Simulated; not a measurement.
Consider the formal exchange of groups at a C–Se bond: `[SiH3]C[Se][SiH3]` + `BBC` → `BB(C)C[SiH3]` + `[SiH3][SeH]`.

Isolated molecules relaxed with PBE0-D4/def2-TZVP; ΔE leaves out vibrations. CBS: MP2 limit from def2 TZ/QZ plus the TZ coupled-cluster correction, frozen cores. DFT in def2-TZVPP. B3LYP here is the variant with VWN-RPA as its local correlation; programs differ in this. For Se outer-core shells are correlated without core-valence functions, which leaves a few kJ/mol of doubt a bond. Scalar relativity is left out up to krypton. One conformer a species, not always the lowest.

`[SiH3]C[Se][SiH3]`:

Cartesian coordinates in Å:
```
Si 1.154 -0.179 1.492
C 0.149 -1.216 0.295
Se 0.434 -0.610 -1.561
Si -1.133 1.031 -1.598
H 0.933 -0.645 2.891
H 2.595 -0.308 1.161
H 0.746 1.245 1.392
H -0.920 -1.205 0.511
H 0.474 -2.258 0.308
H -1.161 1.521 -2.998
H -2.458 0.473 -1.216
H -0.812 2.150 -0.676
```

`BBC`:

Cartesian coordinates in Å:
```
B -1.325 0.915 -0.127
B -0.143 -0.162 -0.483
C 1.098 -0.551 0.385
H -2.322 0.604 0.466
H -1.268 2.062 -0.479
H -0.262 -0.748 -1.534
H 1.283 0.063 1.268
H 0.929 -1.583 0.724
H 2.010 -0.600 -0.219
```

`BB(C)C[SiH3]`:

Z-matrix (Å, degrees):
```
C
B 1 1.577
H 1 1.094 2 113.1
H 1 1.092 2 115.2 3 -126.3
H 1 1.100 2 106.5 3 116.5
C 2 1.561 1 118.9 3 -31.4
B 2 1.656 1 119.1 3 152.6
Si 6 1.885 2 108.8 1 -86.2
H 6 1.096 2 112.9 1 31.0
H 6 1.095 2 114.7 1 156.7
H 7 1.202 2 121.1 1 -91.0
H 7 1.201 2 123.5 1 87.4
H 8 1.487 6 110.1 2 177.5
H 8 1.487 6 110.6 2 -62.6
H 8 1.487 6 110.8 2 57.6
```

`[SiH3][SeH]`:

Cartesian coordinates in Å:
```
Si -0.233 0.170 0.499
Se -0.160 -0.250 -1.740
H -0.032 -1.069 1.290
H -1.592 0.710 0.740
H 0.789 1.170 0.896
H 1.227 -0.731 -1.685
```

(1) Is it downhill or uphill in electronic energy at CCSD(T)/CBS, and by how much? (Best estimate.)

(2) What do these levels give: PBE-D4, r2SCAN-D4, B3LYP-D4, ωB97X-V, ωB97M-V, B2PLYP, HF/def2-TZVPP, SCS-MP2/def2-TZVPP, CCSD/def2-TZVPP, CCSD(T)/def2-TZVPP, SCS-MP2/def2-QZVPP, CCSD/CBS(def2)? (Estimate.)

Largest T1 diagnostic among the species: 0.011.

Answers

(1) Computed: Downhill: ΔE = -65.4 kJ/mol.

(2) The calculation gave: PBE-D4 -64.8, r2SCAN-D4 -69.3, B3LYP-D4 -62.6, ωB97X-V -66.1, ωB97M-V -67.8, B2PLYP -64.6, HF/def2-TZVPP -64.6, SCS-MP2/def2-TZVPP -62.5, CCSD/def2-TZVPP -67.0, CCSD(T)/def2-TZVPP -66.4, SCS-MP2/def2-QZVPP -62.1, CCSD/CBS(def2) -66.0 kJ/mol.

Wall-clock times of runs on species here (6 to 15 atoms): PBE-D4/def2-TZVPP single point (4 runs), 1.1 to 2.7 s each; r2SCAN-D4/def2-TZVPP single point (4 runs), 2 to 4.3 s each; wB97X-V/def2-TZVPP single point (4 runs), 3.6 to 9.5 s each; wB97M-V/def2-TZVPP single point (4 runs), 4.6 to 14 s each; MP2/def2-QZVPP single point (4 runs), 7.5 to 32 s each; CCSD(T)/def2-TZVPP single point (4 runs), 10 s to 3.8 min each. They ran on 2 to 4 threads of various AMD EPYC and Arm Neoverse processors (where recorded). Some hosts were shared with other jobs. The program was a development build.
